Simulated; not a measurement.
Results of a calculation; reference values are marked as such.
The plutonium ion Pu85+, configuration [He] 2s2 2p5.

Level of theory: non-relativistic Kohn-Sham, TPSS, spin-polarised, spherical densities, point nucleus; open shells are filled with parallel spins first (spin-orbit coupling, left out, can overturn this in heavy ions); meta-GGA in the generalised Kohn-Sham scheme; relativity is left out, which matters for an element this heavy (a radial shooting solver on a logarithmic mesh with Libxc functionals).

Energy parts (hartree):
total: -15908.1281
kinetic: 15907.7451
electron-nucleus: -32463.9412
Hartree: 792.2047
exchange-correlation: -144.1367

Orbitals (lengths in bohr, moments of r in powers of bohr):
orbital  occ.  eigenvalue (hartree)  <1/r>       <r^4>      <r^2>
1s up       1             -4194.682  93.52   2.986e-07  0.0003446
1s down     1             -4193.981  93.53   2.984e-07  0.0003445
2s up       1             -979.1857  22.65  0.00004248   0.005079
2s down     1             -978.1096  22.63  0.00004257   0.005084
2p up       3             -963.7059  22.61  0.00002594   0.003708
2p down     2             -962.3913  22.60  0.00002601   0.003713
3s up       0             -422.4290  9.826   0.0009762    0.02607
3s down     0             -422.1583  9.821   0.0009781    0.02610
3p up       0             -417.0075  9.789   0.0008009    0.02318
3p down     0             -416.6943  9.785   0.0008029    0.02321

The highest occupied level is 2p down at -26188 eV. The electron density at the nucleus is 5.847e+05 e/bohr^3. Summed over all electrons, <r^2> = 0.02940 bohr^2, which gives a Langevin (diamagnetic) susceptibility term of -0.0233 x 10^-6 cm^3/mol. Spin moment in Bohr magnetons: 1. The spin density at the nucleus is 18.79 e/bohr^3 (1s -34.64, 2s 53.43). The density falls to 0.001 e/bohr^3 at r = 0.26 bohr. For comparison, the ionisation energy in NIST's Atomic Spectra Database is 26920 eV (theoretical). In exact Kohn-Sham theory the highest level is minus the ionisation energy; the functional's error, spin-orbit coupling or QED terms that a run lacks, the filling of open shells and the uncertainty of a tabulated value can all part the two.

Time and hardware: the run behind this took 0.06 s (wall time) on one thread (processor not recorded).
